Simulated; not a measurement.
The numbers below are computed, except where a source is named.
Neutral neon, 10 electrons, occupied as [Ne].

Level of theory: Dirac Kohn-Sham, Wu-Cohen GGA, spin-unpolarised, spherical densities, finite nucleus; Fermi nuclear charge, rms radius 3.0055 fm (a radial shooting solver on a logarithmic mesh with Libxc functionals).

Energy parts (eV):
total: -3506.353
kinetic: 3506.085
electron-nucleus: -8473.441
Hartree: 1793.836
exchange-correlation: -332.833

Orbitals (lengths in bohr, moments of r in powers of bohr):
| orbital | occ. | eigenvalue (eV) | <1/r> | small-component weight |
|---|---|---|---|---|
| 1s1/2 | 2 | -829.7143 | 9.618 | 1.23e-03 |
| 2s1/2 | 2 | -36.2302 | 1.636 | 1.40e-04 |
| 2p1/2 | 2 | -13.3830 | 1.442 | 1.15e-04 |
| 2p3/2 | 4 | -13.2792 | 1.437 | 1.15e-04 |

The highest occupied level is 2p3/2 at -13.279 eV. For comparison, the ionisation energy in NIST's Atomic Spectra Database is 21.565 eV (measured). In exact Kohn-Sham theory the highest level is minus the ionisation energy, but local and semilocal functionals leave it too shallow, through self-interaction and a potential that decays too fast; potentials with the right tail come closer.

Time and hardware: the run behind this took 0.07 s on one thread (processor not recorded).
